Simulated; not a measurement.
All-electron atom: Sc+ in [Ne] 3s2 3p4 3d1 4s1 5s2 (not the ground configuration). Method: Dirac Kohn-Sham, B86b exchange with PBE correlation, spin-unpolarised, spherical densities, finite nucleus; open shells fill j = l - 1/2 first; Fermi nuclear charge, rms radius 3.5459 fm; computed with a radial shooting solver on a logarithmic mesh with Libxc functionals.

Radial electron density D(r) = 4 pi r^2 rho(r):

r (bohr)  D(r) (e/bohr)
0.004887          1.611
0.006466          2.622
0.008555          4.176
0.01141           6.546
0.0151            9.754
0.02014           13.96
0.02664           18.53
0.03554           22.69
0.04702           24.81
0.06221           23.97
0.08297           20.70
0.1098            18.21
0.1464            19.73
0.1937            24.30
0.2584            25.93
0.3419            20.06
0.4524            11.04
0.6034            6.774
0.7983            7.645
1.065             7.097
1.409             3.947
1.879             1.637
2.486            0.8081
3.29             0.3230
4.388            0.3702
5.805            0.5231
7.743            0.2260
10.24           0.02870
13.66         0.0008519

D(r) has 4 maxima, at r = 0.0501, 0.240, 0.886, 5.58 bohr, and minima at 0.116, 0.628, 3.68 bohr, inside which lie 2.15, 10.47, 18.07 electrons.

The calculation behind this needed 0.14 s (wall time) on one thread of Intel Xeon Platinum 8259CL. The host was shared, so the time is rough.
